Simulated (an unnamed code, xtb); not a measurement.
One start relaxed at several levels (xtb for GFN2-xTB, else the unnamed code in def2-TZVP; the unnamed code runs restricted): Ge2O4, start arrangement: linear chain, atoms in the order O-Ge-O-O-O-Ge.

```xyz
6

O     -1.2732    -2.6989    -2.8408
Ge    -0.7639    -1.6194    -1.7045
O     -0.2546    -0.5398    -0.5681
O      0.2546     0.5398     0.5681
O      0.7639     1.6194     1.7045
Ge     1.2732     2.6989     2.8408
```
Charge 0, spin multiplicity 1.

Bonds are judged by distance (1.2 times the sum of covalent radii, 1.32 for bridging hydrogen, 1.5 where pieces are held stiffly; atoms across a flat four-ring of two O, N, S or halogen bridges, and doubly bridged s-block atoms, are not joined).

```csv
level,first stationary point,lowering from it (kcal/mol),final structure,point group,Ge–O bonds (Å),O–O bonds (Å),lowest mode (cm⁻¹),"rough cost (core-s, shared machine)"
GFN2-xTB,"no bound minimum reached, the pieces drift apart",0.0,separated GeO2 + GeO2 (closest contact O···O 10.9 Å),Cs,1.568 to 1.581,1.308,-,-
B3LYP (VWN5)-D3(BJ),"no bound minimum reached, the pieces drift apart (imaginary modes left, in cm⁻¹: 12i, 12i; the symmetry of the start may hold them in an orientation that does not bind)",0.0,separated GeO2 + GeO2 (closest contact O···O 6.9 Å),C∞v,1.624 to 1.687,1.310,-,500
```

The multiplicity was held at 1; other spin states were not compared, and one may lie lower. Distances between the pieces and their soft modes are only loosely converged.
GFN2-xTB: Another start of this set ends 73.6 kcal/mol lower at this level ([O]1[O][Ge]2<-[O]3[O]2->[Ge]13; C2v).
GFN2-xTB: The run left the line of its start without a push: numerical noise or an electronic solution of lower symmetry bent it.
B3LYP (VWN5)-D3(BJ): Another start of this set ends 71.0 kcal/mol lower at this level (three-dimensional, 6 bonds (2 Ge with 2 neighbours, 4 O with 2 neighbours); Cs).
